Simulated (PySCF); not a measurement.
Members of one series of related molecules.

All values: B3LYP/def2-SVPD (PySCF) at GFN2-xTB geometries, gas phase, one conformer each. Core orbitals are frozen in the response; Δα² is half the sum of the squared differences of the principal polarisabilities.

(1) Rank by HOMO energy, lowest first.
A. `C=C([Si@@H](N)F)C(F)(F)F`
B. `[H]/N=C/C(=C)[Si@@H](N)F`
C. `C=CC(=C)[Si@H](N)F`
D. `[Si@H](C(=C)N=C)(F)N`
E. `C=C(C[SiH3])[Si@H](N)F`
F. `FC(F)C(=C)[Si@H](N)F`

(2) Rank by dipole moment, lowest first.
A. `[H]/[N:4]=[CH:3]/[C:2](=[CH2:1])[Si@@H:5]([NH2:6])[F:7]` with C1–C2–C3–N4 -26°, C1–C2–Si5–N6 120°, C2–Si5–N6–H -53° and 164°
B. `[CH2:1]=[C:2]([CH2:3][SiH3:4])[Si@H:5]([NH2:6])[F:7]` with C1–C2–C3–Si4 -90°, C1–C2–Si5–N6 -5°, C2–Si5–N6–H -158° and 62°
C. `[CH2:1]=[CH:2][C:3](=[CH2:4])[Si@H:5]([NH2:6])[F:7]` with C1–C2–C3–C4 176°, C2–C3–Si5–N6 -69°, C3–Si5–N6–H -164° and 52°
D. `[CH2:1]=[N:2][C:3](=[CH2:4])[Si@H:5]([NH2:6])[F:7]` with C1–N2–C3–C4 -69°, N2–C3–Si5–N6 25°, C3–Si5–N6–H -169° and 45°
E. `[CH2:1]=[C:2]([CH:3]([F:4])[F:5])[Si@H:6]([NH2:7])[F:8]` with C1–C2–C3–F4 120°, C1–C2–Si6–N7 111°, C2–Si6–N7–H 50° and -166°

## Answers

(1) A (-7.83 eV), F (-7.64 eV), B (-7.32 eV), E (-7.17 eV), C (-6.89 eV), D (-6.66 eV).

(2) E (1.02 D), D (1.50 D), A (1.71 D), B (1.90 D), C (2.18 D).

All values together:

```tsv
SMILES	formula	μ (D)	HOMO (eV)	LUMO (eV)	α (Å³)	Δα (Å³)	electrons	α per electron (Å³)
C=NC(=C)[Si@H](N)F	C3H7FN2Si	1.50	-6.66	-1.14	11.75	4.27	62	0.189
C=C([Si@@H](N)F)C(F)(F)F	C3H5F4NSi	1.15	-7.83	-1.46	10.43	2.50	80	0.130
C=C(C[SiH3])[Si@H](N)F	C3H10FNSi2	1.90	-7.17	-0.86	14.29	3.93	72	0.198
C=C(C(F)F)[Si@H](N)F	C3H6F3NSi	1.02	-7.64	-1.24	10.45	2.53	72	0.145
C=C(CN)[Si@H](N)F	C3H9FN2Si	2.22	-6.82	-0.81	11.58	3.28	64	0.181
[H]/N=C/C(=C)[Si@@H](N)F	C3H7FN2Si	1.71	-7.32	-1.78	11.41	4.07	62	0.184
C=CC(=C)[Si@H](N)F	C4H8FNSi	2.18	-6.89	-1.35	12.41	5.42	62	0.200
```

Conformers: `[CH2:1]=[N:2][C:3](=[CH2:4])[Si@H:5]([NH2:6])[F:7]` with C1–N2–C3–C4 -69°, N2–C3–Si5–N6 25°, C3–Si5–N6–H -169° and 45°; `[CH2:1]=[C:2]([Si@@H:3]([NH2:4])[F:5])[C:6]([F:7])([F:8])[F:9]` with C1–C2–Si3–N4 -109°, C2–Si3–N4–H -51° and 163°; `[CH2:1]=[C:2]([CH2:3][SiH3:4])[Si@H:5]([NH2:6])[F:7]` with C1–C2–C3–Si4 -90°, C1–C2–Si5–N6 -5°, C2–Si5–N6–H -158° and 62°; `[CH2:1]=[C:2]([CH:3]([F:4])[F:5])[Si@H:6]([NH2:7])[F:8]` with C1–C2–C3–F4 120°, C1–C2–Si6–N7 111°, C2–Si6–N7–H 50° and -166°; `[CH2:1]=[C:2]([CH2:3][NH2:4])[Si@H:5]([NH2:6])[F:7]` with C1–C2–C3–N4 1°, C2–C3–N4–H -58° and 60°, C1–C2–Si5–N6 52°, C2–Si5–N6–H 55° and -162°; `[H]/[N:4]=[CH:3]/[C:2](=[CH2:1])[Si@@H:5]([NH2:6])[F:7]` with C1–C2–C3–N4 -26°, C1–C2–Si5–N6 120°, C2–Si5–N6–H -53° and 164°; `[CH2:1]=[CH:2][C:3](=[CH2:4])[Si@H:5]([NH2:6])[F:7]` with C1–C2–C3–C4 176°, C2–C3–Si5–N6 -69°, C3–Si5–N6–H -164° and 52°.

Question: How closely does the mean polarisability follow the number of electrons in this set?

Answer: The correlation coefficient is -0.21; α per electron runs from 0.130 to 0.200 Å³.

Time and hardware: 7 timed runs behind this (TDDFT B3LYP/def2-SVPD; inputs of 14 to 17 atoms) needed 61 s to 1.7 min of wall time each (median 82 s), on one thread of Arm Neoverse N1. The hosts were shared with other jobs, which can slow a run.
